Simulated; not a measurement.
The same hydrolysis along the group F, Cl, Br.

Isolated molecules relaxed with PBE0-D4/def2-TZVP; ΔE leaves out vibrations. CBS: MP2 limit from def2 TZ/QZ plus the TZ coupled-cluster correction, frozen cores. This one scheme is used for every species. DFT in def2-TZVPP. For Br outer-core shells are correlated without core-valence functions, which leaves a few kJ/mol of doubt a bond. Scalar relativity is left out up to krypton. Each species was taken in one conformer, which may not be the lowest. Close contacts that the SMILES don't draw, and that count in the energies: Cl···B 2.22 Å in `B[SiH2]CCl`.

```
                               reaction  PBE-D4 (eV)  HF/CBS(def2) (eV)  CCSD/CBS(def2) (eV)
  `B[SiH2]CF` + H₂O → `B[SiH2]O` + `CF`        -0.95              -1.29                -1.07
`B[SiH2]CCl` + H₂O → `B[SiH2]O` + `CCl`        -0.69              -1.55                -1.00
`B[SiH2]CBr` + H₂O → `B[SiH2]O` + `CBr`        -0.83              -1.16                -0.90
```

Q: Give the CCSD(T)/CBS values in the same order. (Estimate.)

A: the program gave: -1.05, -0.89, -0.87 eV.

Largest T1 diagnostic: 0.012, for `B[SiH2]CF`.

Wall-clock times of runs on species here (3 to 10 atoms): PBE-D4/def2-TZVPP single point (8 runs), 0.25 to 3.6 s each on 2 to 4 threads; PBE0-D4/def2-TZVP vibrational analysis (7 runs), 0.8 s to 2.9 min each on 2 threads. The processor was Arm Neoverse V2 (where recorded). Some hosts were shared, and the program was a development build.
